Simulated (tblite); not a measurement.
Species: C₇H₁₁PS.
Atom-mapped SMILES: `[CH3:1][C:2]1=[CH:3][P@:4]1(=[S:5])[CH:6]1[CH2:7][CH2:8][CH2:9]1` (hydrogens: H10, H11, H12 on C1; H13 on C3; H14 on C6; H15, H16 on C7; H17, H18 on C8; H19, H20 on C9)

The geometry is computed with GFN2-xTB (gas phase).

(1) List the bond lengths, angles and torsions at this level.

## Answers

(1) 
```
                  bond  length (Å)   order
                 C1–C2       1.471  single
                 C2=C3       1.340  double
                 C3–P4       1.806  single
                 P4=S5       1.941  double
                 P4–C6       1.851  single
                 C6–C7       1.536  single
                 C7–C8       1.534  single
                 C8–C9       1.534  single
                 C2–P4       1.817  single
                 C6–C9       1.531  single
C1–H10, C1–H11, C1–H12       1.090  single
                C3–H13       1.071  single
                C6–H14       1.094  single
                C7–H15       1.090  single
                C7–H16       1.088  single
                C8–H17       1.087  single
                C8–H18       1.089  single
                C9–H19       1.088  single
                C9–H20       1.089  single
```

Bonds in one row agree within 0.01 Å and their mean is given. Orders are formal, as drawn. A selection of angles:
```
   angle  degrees
C1–C2–C3    141.7
C1–C2–P4    150.0
C3–C2–P4     67.9
C2–C3–P4     68.7
C3–P4–S5    125.6
C3–P4–C6    111.7
S5–P4–C6    117.3
C2–P4–C3     43.4
C2–P4–S5    126.2
C2–P4–C6    111.8
P4–C6–C7    109.9
P4–C6–C9    114.1
C7–C6–C9     89.4
C6–C7–C8     88.6
C7–C8–C9     89.4
C6–C9–C8     88.8
```

Dihedral angles: C1–C2–C3–P4 173° (antiperiplanar); C2–C3–P4–S5 -107° (anticlinal); C3–P4–C6–C7 -149° (anticlinal); P4–C6–C7–C8 101° (anticlinal); C6–C7–C8–C9 15° (synperiplanar); C7–C8–C9–C6 -15° (synperiplanar); C1–C2–P4–C3 -172° (antiperiplanar); P4–C6–C9–C8 -97° (anticlinal).

P4 (phosphorus bonded to 3 C and S) has angles from 43.4° to 126.2°. The 4-membered ring C6–C7–C8–C9 has internal angles of 88.6° to 89.4° (sum 356°, against 360° for a flat polygon); it is puckered, 0.10 Å rms from its mean plane, widest ring torsion 15°. The 6 C–C bonds span 1.340 Å (C2=C3, drawn double) to 1.536 Å (C6–C7, drawn single), a spread of 0.196 Å. The 3-membered ring C2–C3–P4 has internal angles of 43.4° to 68.7°. The 3 C–P bonds span 1.806 Å (C3–P4, drawn single) to 1.851 Å (P4–C6, drawn single), a spread of 0.045 Å. Of the pairs four or more bonds apart, C2···H20 is among the closest relative to their van der Waals radii: 2.59 Å, 89 % of the sum of Bondi's values.

Point group: C1 (no symmetry element, even within 0.4 Å). Its GFN2-xTB frequencies are all real (lowest 30 cm⁻¹). The numbers are those of one conformer.

On one thread of an Intel Xeon Platinum 8488C, shared host, this took 1.4 s. That covers the optimisation of the geometry.
